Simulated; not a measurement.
A geometry optimisation was started from the structure below. BH2 (intended: SMILES [BH2]), all coordinates scaled by 1.25.

```xyz
3

B      0.0060     0.4187     0.0326
H     -1.3082    -0.1921     0.0029
H      1.3023    -0.2266    -0.0355
```
Charge 0, spin multiplicity 2.

Method: frozen-core CCSD(T)/def2-TZVP, unrestricted as run.

After 5 energy evaluations the energy has fallen by 24.7 kcal/mol and the intended bonds are there. Against the start: Newly counted as bonds: B1–H2 (1.45 → 1.19 Å), B1–H3 (1.45 → 1.19 Å). The end point (C2v): minimum.

Final geometry:
```xyz
3

B      0.0049     0.3408     0.0265
H     -1.0770    -0.1562     0.0025
H      1.0722    -0.1846    -0.0291
```

At the end point <S²> of the reference = 0.75. Bonds are judged by distance (1.2 times the sum of covalent radii, 1.32 for bridging hydrogen, 1.5 where pieces are held stiffly; atoms across a flat four-ring of two O, N, S or halogen bridges, and doubly bridged s-block atoms, are not joined).
